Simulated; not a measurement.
Species: Tb II. Configuration: [Kr] 4d10 4f9 5s1 5p6 6s1 6p1 (not the ground configuration). All-electron calculation, Dirac Kohn-Sham, LDA (Slater exchange, Perdew-Zunger correlation), spin-unpolarised, spherical densities, finite nucleus; open shells fill j = l - 1/2 first; Fermi nuclear charge, rms radius 5.06 fm. Program: a radial shooting solver on a logarithmic mesh with Libxc functionals.

Normalised radial functions P(r) = r R(r) (large component), r in bohr:

r	6s1/2	6p1/2
0.001226	0.0191	0.0013
0.001427	0.0215	0.0016
0.001674	0.0243	0.0019
0.001949	0.0273	0.0023
0.002288	0.0306	0.0028
0.002663	0.0340	0.0035
0.0031	0.0376	0.0042
0.003638	0.0416	0.0052
0.004235	0.0454	0.0064
0.004931	0.0491	0.0078
0.005786	0.0527	0.0098
0.006736	0.0557	0.0120
0.007842	0.0579	0.0148
0.009203	0.0590	0.0183
0.01071	0.0584	0.0224
0.01257	0.0556	0.0275
0.01464	0.0502	0.0332
0.01704	0.0419	0.0397
0.01999	0.0294	0.0472
0.02328	0.0140	0.0548
0.0271	-0.0048	0.0623
0.0318	-0.0272	0.0692
0.03702	-0.0494	0.0740
0.0431	-0.0700	0.0755
0.05058	-0.0866	0.0719
0.05888	-0.0936	0.0620
0.0691	-0.0876	0.0436
0.08044	-0.0666	0.0182
0.09364	-0.0305	-0.0136
0.1099	0.0200	-0.0502
0.1279	0.0716	-0.0820
0.1489	0.1145	-0.1036
0.1748	0.1354	-0.1067
0.2035	0.1204	-0.0853
0.2388	0.0642	-0.0367
0.278	-0.0187	0.0273
0.3236	-0.1089	0.0940
0.3797	-0.1796	0.1461
0.4421	-0.1949	0.1596
0.5146	-0.1453	0.1273
0.6039	-0.0308	0.0469
0.7031	0.1079	-0.0570
0.8185	0.2347	-0.1622
0.9605	0.3116	-0.2444
1.118	0.3025	-0.2723
1.312	0.1995	-0.2355
1.528	0.0298	-0.1390
1.778	-0.1757	0.0035
2.087	-0.3849	0.1779
2.43	-0.5371	0.3383
2.828	-0.6181	0.4677
3.319	-0.6181	0.5485
3.864	-0.5466	0.5615
4.498	-0.4295	0.5133
5.279	-0.2911	0.4130
6.146	-0.1746	0.2965
7.212	-0.0864	0.1812
8.396	-0.0371	0.0975
9.774	-0.0131	0.0446
11.47	-0.0035	0.0161
13.35	-0.0008	0.0049

6s1/2: eigenvalue -11.124 eV, 5 radial nodes at r = 0.0261, 0.103, 0.269, 0.625, 1.56 bohr, <r> = 3.45 bohr, 90 % of the charge inside 4.97 bohr. 6p1/2: eigenvalue -7.384 eV, 4 radial nodes at r = 0.0880, 0.261, 0.649, 1.77 bohr, <r> = 4.18 bohr, 90 % of the charge inside 6.05 bohr.

Cost: the calculation behind this took 0.19 s of wall time on one thread (processor not recorded).
